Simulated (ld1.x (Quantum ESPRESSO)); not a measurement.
## Cm (Z = 96) PAW: all-electron and pseudo phase curves

```
Element                 : Cm (Z = 96)
Generator               : ld1.x (Quantum ESPRESSO) 7.5
Type                    : PAW
Functional              : PBEsol
Relativity              : scalar-relativistic
Frozen core             : [Xe] 4f14 5d10 5f7
Valence charge          : 11
Reference configuration : 6s2 6p6 6d1 7s2 7p0
Partial waves           : 6s (bound): rcut 1.95, rcutus 2.05 bohr; 7s (bound): rcut 1.95, rcutus 2.05 bohr; 6p (bound): rcut 2.25, rcutus 2.40 bohr; 7p (bound, empty): rcut 2.25, rcutus 2.40 bohr; 6d (bound): rcut 2.45, rcutus 2.70 bohr; 6d channel at 5.1 Ry: rcut 2.45, rcutus 2.70 bohr
Local potential         : all-electron potential smoothed inside 2.60 bohr (lloc = -1)
Core correction         : Bessel-smoothed model core inside 1.25 bohr
Augmentation charge     : BESSEL, radius 1.65 bohr
```

The phase is arctan(r·u′/u) with u = r·R(r), unwrapped; energies in Ry, scanned from -6 to 5 Ry. A pole is an energy at which the radial function vanishes at the test radius. The pseudo phase is shifted by a multiple of π to meet the all-electron one at the reference energy, and phase errors are pseudo minus all-electron; the curves can meet again beyond the range given. Levels narrower than the energy grid can be missing from the lists of poles.

| channel | radius (bohr) | reference energy (Ry) | poles, all-electron | poles, pseudo | unbroken range about the reference energy with phases within 0.05 rad | phase error 1 Ry above the reference energy (rad) |
| --- | --- | --- | --- | --- | --- | --- |
| s | 2.94 | -0.33 | -4.08, 2.33 | -4.08, 2.35 | the whole range | +0.000 |
| p | 2.94 | -0.08 | -1.71, 4.28 | -1.71, 3.95 | -0.5 to 0.9 | -0.049 |
| d | 2.94 | -0.15 | 0.86 | 0.84 | below 2.8 | -0.006 |

The ghost test of this file was not conclusive. Its overlap operator is not positive definite in a basis up to 400 Ry (lowest eigenvalue s -0.05, p -0.95), so the file is unfit for use: the generalised eigenproblem breaks down once the basis is large enough, and its test numbers describe a broken file.

Phases in the p channel:

| E (Ry) | all-electron | pseudo |
| --- | --- | --- |
| -6.00 | 1.421 | 1.421 |
| -5.74 | 1.416 | 1.417 |
| -5.48 | 1.412 | 1.412 |
| -5.22 | 1.407 | 1.407 |
| -4.96 | 1.401 | 1.402 |
| -4.70 | 1.395 | 1.395 |
| -4.44 | 1.388 | 1.388 |
| -4.18 | 1.379 | 1.380 |
| -3.92 | 1.369 | 1.370 |
| -3.66 | 1.357 | 1.359 |
| -3.40 | 1.342 | 1.344 |
| -3.14 | 1.322 | 1.324 |
| -2.88 | 1.292 | 1.294 |
| -2.62 | 1.241 | 1.243 |
| -2.36 | 1.117 | 1.120 |
| -2.10 | 0.308 | 0.316 |
| -1.84 | -1.435 | -1.435 |
| -1.58 | -1.637 | -1.636 |
| -1.32 | -1.711 | -1.710 |
| -1.06 | -1.759 | -1.756 |
| -0.80 | -1.799 | -1.795 |
| -0.54 | -1.840 | -1.828 |
| -0.28 | -1.887 | -1.888 |
| -0.02 | -1.948 | -1.948 |
| 0.24 | -2.032 | -2.033 |
| 0.50 | -2.161 | -2.168 |
| 0.76 | -2.383 | -2.408 |
| 1.02 | -2.792 | -2.863 |
| 1.28 | -3.408 | -3.520 |
| 1.54 | -3.919 | -4.008 |
| 1.80 | -4.205 | -4.266 |
| 2.06 | -4.363 | -4.408 |
| 2.32 | -4.461 | -4.497 |
| 2.58 | -4.527 | -4.557 |
| 2.84 | -4.574 | -4.601 |
| 3.10 | -4.611 | -4.636 |
| 3.36 | -4.640 | -4.663 |
| 3.62 | -4.664 | -4.687 |
| 3.88 | -4.685 | -4.707 |
| 4.14 | -4.703 | -4.726 |
| 4.40 | -4.720 | -4.743 |
| 4.66 | -4.736 | -4.760 |
| 4.92 | -4.752 | -4.777 |

Timing: the calculation behind this needed 4.6 s of wall time on one thread (processor not recorded).
